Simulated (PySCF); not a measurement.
**Radial density of Th⁸⁴⁺ (thorium, charge +84)**

UHF, [He] 2s2 2p2, high-spin 3P determinant. Computed with PySCF 2.14 in an even-tempered Gaussian basis (17 s from 71 bohr⁻², ratio 2.2; 10 p from 93 bohr⁻², ratio 2.2; 5 d from 340 bohr⁻², ratio 2.4; 5 f from 510 bohr⁻², ratio 2.4; 4 g from 760 bohr⁻², ratio 2.4), with the non-relativistic Hamiltonian (point nucleus).

```
r (bohr)  4πr²ρ (e/bohr)  4πr²(ρα − ρβ)
0.000277          0.4724         0.0000
0.000466           1.292         0.0000
0.000784           3.452         0.0001
 0.00132           8.869         0.0011
 0.00222           21.33         0.0087
 0.00373           45.92         0.0614
 0.00628           81.99         0.3920
  0.0106           107.0         2.1450
  0.0178           86.14         9.0632
  0.0299           53.93        24.9328
  0.0502           65.57        33.4511
  0.0845           34.53        13.4184
   0.142           2.156         0.7049
   0.239        0.005109         0.0013
```

A non-relativistic calculation at this Z misses sizeable relativistic shifts. Spin-orbit coupling is strong in this species (close to jj coupling), so the high-spin LS determinant is a model state, not a physical level.
